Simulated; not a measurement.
Reactions of C2H9AlOSi, SMILES `C[SiH](C)[AlH][OH]`.

Isolated molecules relaxed with PBE0-D4/def2-TZVP; ΔE leaves out vibrations. CCSD(T)/CBS is the MP2 limit (def2-TZVPP, def2-QZVPP) plus CCSD(T) − MP2 in def2-TZVPP, frozen cores. This one scheme is used for every species. Elements past krypton have def2 core potentials. For Ge, Y outer-core shells are correlated without core-valence functions, which leaves a few kJ/mol of doubt a bond. Scalar relativity is left out up to krypton. One conformer a species, not always the lowest.

**Question.** Order these by ΔE at CCSD(T)/CBS, lowest first. (Best estimate.)
A. `C[SiH](C)[AlH][OH]` → `CO[CH2][AlH][SiH3]`
B. `C[SiH](C)[AlH][OH]` + `CNC` → `CN(C)[SiH](C)C` + `[OH][AlH2]`
C. `C[SiH](C)[AlH][OH]` + `[OH][Y]([OH])[OH]` → `C[O][Y]([OH])[OH]` + `C[SiH2][AlH][OH]`
D. `C[SiH](C)[AlH][OH]` + `BO` → `BO[SiH](C)C` + `[OH][AlH2]`
E. `C[SiH](C)[AlH][OH]` + `CC[NH][GeH3]` → `CC[N]([GeH3])[SiH](C)C` + `[OH][AlH2]`
F. `C[SiH](C)[AlH][OH]` + `BN(C)[SiH2]C` → `BN([SiH2]C)[SiH](C)C` + `[CH3][AlH][OH]`

**Answer.** F (-141.7 kJ/mol), D (-102.2 kJ/mol), E (-70.5 kJ/mol), B (-56.8 kJ/mol), C (+91.6 kJ/mol), A (+334.7 kJ/mol).

Largest T1 diagnostic: 0.014, for `[OH][Y]([OH])[OH]`.

Wall times of runs on species here: PBE0-D4/def2-TZVP vibrational analysis (10 runs), 13 s to 3.4 min each. They ran on 2 to 4 threads of various AMD EPYC, Arm Neoverse and Intel Xeon processors (where recorded), plus one NVIDIA H100 GPU for one of the runs. Some shared hosts and GPUs; development build.
